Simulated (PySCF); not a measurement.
SMILES Fc1c(F)c(F)c(F)c(F)c1F (C₆F₆) (GFN2-xTB optimised geometry):

```
12

F     -1.361    -2.358     0.000
C     -0.697    -1.206     0.000
C     -1.393     0.000     0.000
F     -2.723     0.000     0.000
C     -0.697     1.206     0.000
F     -1.361     2.358     0.000
C      0.697     1.206     0.000
F      1.361     2.358     0.000
C      1.393     0.000     0.000
F      2.723     0.000     0.000
C      0.696    -1.206     0.000
F      1.361    -2.358     0.000
```

Computed with B3LYP/def2-TZVP run with PySCF 2.14.0.

Question: What are the frontier orbital energies and the dipole moment?

Answer: HOMO-2 -10.27 eV, HOMO-1 -7.74 eV, HOMO -7.74 eV, LUMO -1.23 eV, LUMO+1 -1.23 eV; dipole moment 0.00 D.

On the same geometry PySCF 2.14.0 with PBE/def2-TZVP gives HOMO-2 -8.76 eV, HOMO-1 -6.63 eV, HOMO -6.63 eV, LUMO -2.02 eV, LUMO+1 -1.76 eV; dipole moment 0.00 D.

Meta-Löwdin charges at B3LYP/def2-TZVP: F1 -0.24, C2 0.24, C3 0.24, F4 -0.24, C5 0.24, F6 -0.24, C7 0.24, F8 -0.24, C9 0.24, F10 -0.24, C11 0.24, F12 -0.24.
